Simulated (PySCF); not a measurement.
Job file and geometry (Å, from GFN2-xTB) of an NMR shielding run on `[GeH3][N]([SiH3])[SiH3]`, GeH$_{9}$NSi$_{2}$, PySCF 2.14.0, density-fitted response routines, GIAO PBE0/pcSseg-1 NMR shielding, non-relativistic, gas phase; density fitting, a coarse starting grid and PySCF grid level 2 are the driver's defaults:

```
$ OMP_NUM_THREADS=1 python probes_run.py task.json out

{"job": {"kind": "nmr", "xc": "PBE0", "basis": "pcSseg-1"}, "charge": 0, "multiplicity": 1}
Si     0.109539     1.701987     0.536811
N     -0.029253     0.090597    -0.106764
Si    -1.573149    -0.679858    -0.335858
Ge     1.441646    -0.993520     0.016079
H     -0.957955     2.492637    -0.071000
H     -0.013105     1.701762     2.001530
H      1.434566     2.197374     0.154293
H     -2.479162     0.338185    -0.861453
H     -1.364918    -1.766744    -1.296096
H     -2.085103    -1.228791     0.927526
H      1.562070    -1.586969     1.393866
H      1.292769    -2.099174    -0.983769
H      2.657666    -0.167000    -0.271487
```

Q: What does the program print?

A: 
```
coarse grid: 47608 points
cycle   1  E = -2715.2694261031  dE = -5.999e-01  |g| = 9.458e-01  |ddm| = 3.315e+00
cycle   2  E = -2715.1714311261  dE =  9.799e-02  |g| = 1.117e+00  |ddm| = 1.167e+00
cycle   3  E = -2715.3358530628  dE = -1.644e-01  |g| = 2.265e-01  |ddm| = 8.970e-01
cycle   4  E = -2715.3466806301  dE = -1.083e-02  |g| = 6.017e-02  |ddm| = 2.172e-01
cycle   5  E = -2715.3471453491  dE = -4.647e-04  |g| = 7.060e-03  |ddm| = 4.519e-02
cycle   6  E = -2715.3471534667  dE = -8.118e-06  |g| = 1.482e-03  |ddm| = 7.730e-03
final grid: 96232 points
cycle   7  E = -2715.3471335716  dE = -3.269e-08  |g| = 1.473e-03  |ddm| = 3.540e-03
cycle   8  E = -2715.3471330689  dE =  5.026e-07  |g| = 2.108e-03  |ddm| = 3.563e-03
cycle   9  E = -2715.3471340852  dE = -1.016e-06  |g| = 3.685e-04  |ddm| = 2.036e-03
cycle  10  E = -2715.3471341125  dE = -2.738e-08  |g| = 1.653e-05  |ddm| = 3.169e-04
cycle  11  E = -2715.3471341126  dE = -2.001e-11  |g| = 3.144e-06  |ddm| = 1.371e-05
converged SCF energy = -2715.3471341126

GIAO shielding tensors (ppm)
atom      isotropic    diamagn.    paramagn.     s11        s22        s33       span
  0 Si     391.598     880.530    -488.931    340.163    358.268    476.365    136.202
  1 N      280.881     333.178     -52.297    272.099    276.918    293.625     21.526
  2 Si     391.630     880.569    -488.939    340.235    358.282    476.373    136.137
  3 Ge    1441.004    2756.306   -1315.303   1306.547   1339.843   1676.621    370.074
  4 H       26.808      30.005      -3.197     23.151     25.061     32.213      9.062
  5 H       26.875      29.580      -2.705     23.226     24.452     32.946      9.720
  6 H       26.915      29.939      -3.024     22.982     25.648     32.115      9.133
  7 H       26.811      30.047      -3.236     23.153     25.063     32.217      9.065
  8 H       26.918      29.987      -3.068     22.985     25.652     32.117      9.133
  9 H       26.879      29.626      -2.748     23.228     24.457     32.952      9.724
 10 H       27.069      29.302      -2.233     20.299     22.361     38.547     18.248
 11 H       27.136      29.493      -2.357     20.329     22.960     38.120     17.791
 12 H       27.134      29.491      -2.356     20.327     22.963     38.113     17.785
```

Relativistic effects, spin–orbit coupling among them, are left out; they matter for Ge and for the light atoms bonded to it.

Size and cost of the density-fitted run: 151 basis functions, 15 s wall time on 1 thread of an Arm Neoverse V1, shared host; peak memory 0.69 GiB.
